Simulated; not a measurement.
# What each rung costs, and what it gives

Saddle point of CH$_{9}$NSSi, closed shell (CH₆SSi ([CH3][SiH2][SH]) + NH₃ → CH₇NSi ([CH3][SiH2][NH2]) + H₂S; bonds formed: Si1–N7, S2–H6; bonds broken: Si1–S2, H6–N7), PBE0-D4/def2-TZVP structure:

```xyz
13
angstrom
Si -0.7825 0.2255 0.0273
S 1.1140 -1.8817 0.5168
H -1.7119 -0.8977 0.2442
H -1.6484 1.3018 -0.5781
C 0.1511 1.0601 1.4006
H 0.8677 -0.8585 -1.1057
N 0.2270 -0.0678 -1.5228
H 0.3065 -2.8793 0.1223
H 1.1841 1.2490 1.0980
H -0.3145 2.0121 1.6650
H 0.1934 0.4012 2.2680
H -0.3318 -0.4130 -2.2983
H 0.7453 0.7482 -1.8375
```

Barriers are electronic and count from the start structure reached by relaxing down the imaginary mode.

Basis: as named in each row; cores frozen in the correlated methods. B3LYP uses VWN-RPA correlation. Extrapolation: Hartree–Fock as exp(−7.88 √X), correlation as X^−2.97.

Times are rough, for one single point on 8 threads of a shared host (AMD EPYC 9R45).

The estimate by CCSD(T) at an estimated basis limit (MP2 extrapolated from triple and quadruple zeta, plus CCSD(T) − MP2 in triple zeta) is 103.9 kJ/mol.

```
      method       basis  time (s)  barrier (kJ/mol)  method less estimate
          HF      STO-3G   under 1             276.1                 172.2
      PBE-D4      STO-3G   under 1             131.8                  27.9
       SPW92    def2-SVP   under 1              52.8                 -51.1
    B3LYP-D4       6-31G   under 1              51.1                 -52.8
      PBE-D4    def2-SVP   under 1              79.5                 -24.4
     PBE0-D4    def2-SVP   under 1              88.7                 -15.3
       SPW92  def2-TZVPP   under 1              60.6                 -43.3
      PBE-D4  def2-TZVPP   under 1              86.2                 -17.7
     BLYP-D4  def2-TZVPP   under 1              94.9                  -9.0
    B3LYP-D4  def2-TZVPP   under 1             100.4                  -3.5
    BHLYP-D4  def2-TZVPP   under 1             109.5                   5.6
     PBE0-D4  def2-TZVPP   under 1              93.5                 -10.4
     wB97M-V    def2-SVP   under 1              97.3                  -6.6
CAM-B3LYP-D4  def2-TZVPP   under 1             102.7                  -1.2
     CCSD(T)    def2-SVP         1             120.7                  16.7
   r2SCAN-D4  def2-TZVPP         1              93.1                 -10.8
  r2SCAN0-D4  def2-TZVPP         1              97.6                  -6.3
    PBE-QIDH  def2-TZVPP         1              99.8                  -4.1
  RPA on PBE  def2-TZVPP         1             110.4                   6.5
      B2PLYP  def2-TZVPP         2             105.0                   1.1
      B97M-V  def2-TZVPP         2             108.2                   4.3
     wB97X-V  def2-TZVPP         2             106.6                   2.7
     wB97M-V  def2-TZVPP         2             102.8                  -1.2
         MP2  def2-QZVPP         6             100.7                  -3.2
     CCSD(T)  def2-TZVPP        26             107.3                   3.4
```

All methods are single points on the PBE0-D4 structures.

T1 diagnostic: at most 0.011.

Labels in which every atom is bracketed show which atoms are joined, not bond orders.
